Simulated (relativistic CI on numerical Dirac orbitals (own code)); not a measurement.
## One change at a time: Bh LXXXII

Base calculation: Dirac-Coulomb-Breit CI, orbitals from a KLI potential per configuration, QED by a radiative potential, unscaled Slater integrals.

Configuration list (outside the closed core [Ne]): 3s²3p⁶3d⁸, 3s²3p⁵3d⁹, 3s²3p⁴3d¹⁰, 3s3p⁶3d⁹, 3p⁶3d¹⁰, 3s3p⁵3d¹⁰, 3s²3p⁶3d⁷4s, 3s²3p⁶3d⁷4p, 3s²3p⁴3d⁹4s, 3s²3p⁶3d⁷4d, 3s²3p⁵3d⁸4s, 3s²3p⁶3d⁷4f, 3s²3p⁴3d⁹4p, 3s²3p⁶3d⁶4s², 3s²3p⁵3d⁸4p, 3s²3p⁴3d⁹4d. Levels of other configurations are missing.

The lowest level and the first level of each name with at least 55 % of one term (blank where a level has no safe partner in the second run):

```csv
Level,Base (eV),Shift (eV)
3s²3p⁶3d⁸ ³F4,0.00,0.00
3s²3p⁶3d⁸ ¹S0,50.67,+2.11
3s²3p⁶3d⁸ ³F3,385.40,-0.17
3s²3p⁶3d⁸ ¹G4,407.03,-0.15
3s²3p⁶3d⁸ ³P1,411.44,+0.27
3s²3p⁶3d⁸ ³F2,782.36,-0.04
3s²3p⁶3d⁸ ³P0,823.01,+1.17
3s²3p⁵3d⁹ ³F°4,986.71,+0.10
3s²3p⁵3d⁹ ³D°3,1029.23,+0.83
3s²3p⁵3d⁹ ¹P°1,1047.81,+1.58
3s²3p⁵3d⁹ ³P°0,1410.29,+0.77
3s²3p⁴3d¹⁰ ³P2,2027.03,-0.27
3s²3p⁴3d¹⁰ ¹S0,2061.39,-1.84
3s²3p⁵3d⁹ ³F°2,3497.50,+0.40
```

At this charge energies of transitions that change n are usually good to better than 1 %, and those within a shell (Δn = 0) to a few per cent.

Q: One thing was changed in a second run, which moved the levels as shown. Which?
A. Breit term removed
B. QED terms removed
C. configuration mixing switched off

A: C. Configuration mixing switched off. Without mixing, levels that were pushed by configurations of the same parity and J return to their single-configuration places.

LS names give the leading component of a level, which can be under half, so a name can repeat, a term be missing and a line seem to break the LS rules.

Of two timed runs behind this, the shorter needed 1 s of wall time and the longer 1.1 s, on one thread (processor not recorded).
